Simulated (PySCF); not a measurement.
Gas-phase reaction: 2 TaCl₄NH₂ + N₂H₂ → 2 TaCl₃NH + 2 NH₂ + Cl₂. Level: ωB97X-V/def2-TZVP†; standard pressure 1 bar.

Computed with PySCF and rigid-rotor harmonic-oscillator thermochemistry at 1 bar. † marks an energy on the PBE0/def2-TZVP geometry and frequencies. Open shells (unrestricted): NH₂ (multiplicity 2); the rest are closed-shell singlets. Ta: scalar-relativistic def2 core potential, no spin-orbit coupling. TaCl₄NH₂, TaCl₃NH: computed as isolated molecules; such fragments, hydroxides, amides, oligomers or adducts are transient or little studied in the gas. The harmonic model lacks anharmonicity and excited electronic states, which grow with temperature; levels with a mode under 35 cm⁻¹ are left out. Soft modes under 120 cm⁻¹ make the harmonic entropy rough for TaCl₄NH₂, TaCl₃NH.

```tsv
T (K)	1000/T (1/K)	log10 K
500	2.0000	-46.80
600	1.6667	-36.33
800	1.2500	-23.28
1000	1.0000	?
1200	0.8333	-10.32
1400	0.7143	-6.66
```

**Question.** Fit log10 K = a + b·(1000/T) to the five rows, get the mean ΔH° and ΔS°, and predict log10 K at 1000 K.

**Answer.** Means: 1000/T = 1.2929, log10 K = -24.678. Sums of products about the means: Sxy = -37.08211, Sxx = 1.187567, so b = Sxy/Sxx = -31.23 and a = -24.678 − (-31.23)×1.2929 = 15.70.
ΔH° = −R ln 10 × 1000 K × b = −19.145 × (-31.23) = 598 kJ; ΔS° = R ln 10 × a = 301 J/K. The run's own values go from 602 kJ and 307 J/K at 500 K to 586 kJ and 291 J/K at 1400 K.
Prediction at 1000 K: 15.70 + (-31.23)×1.0000 = -15.53. The computed value is -15.49, 0.04 from the line.
For scale, ΔH°(298 K) is 601 kJ at this level, 608 kJ at ωB97M-V/def2-TZVP†, and runs from 423 to 738 kJ over the 16 levels computed.
